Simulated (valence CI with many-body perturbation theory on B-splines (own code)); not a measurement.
## Which ion has this spectrum?

A relativistic CI+MBPT calculation for an atom or ion with 40 electrons gives these levels (cm⁻¹):

| J | Parity | E | g |
| --- | --- | --- | --- |
| 0 | even | 0 |  |
| 1 | even | 1015327 | 1.49 |
| 4 | even | 1082494 | 1.04 |
| 2 | even | 1104356 | 1.16 |
| 3 | even | 1119091 | 1.08 |
| 2 | even | 2073455 | 1.36 |
| 0 | even | 2078687 |  |
| 4 | even | 2097430 | 1.12 |
| 3 | even | 2106077 | 1.20 |
| 5 | even | 2125861 | 1.08 |
| 6 | even | 2144614 | 1.06 |
| 1 | even | 2156388 | 1.01 |
| 3 | even | 2165960 | 1.03 |
| 4 | even | 2176112 | 1.03 |

The energies are calculated, and their last digits are not significant.

**Question.** Which is it?
A. Rg71+
B. Hs68+
C. Sg66+
D. Db65+

**Answer.** B. Hs68+, ground level (4d3/2^4) J=0.

The calculation behind this needed 41 s (wall time) on one thread of Intel Xeon at 2.3 GHz. The host was shared with other jobs.
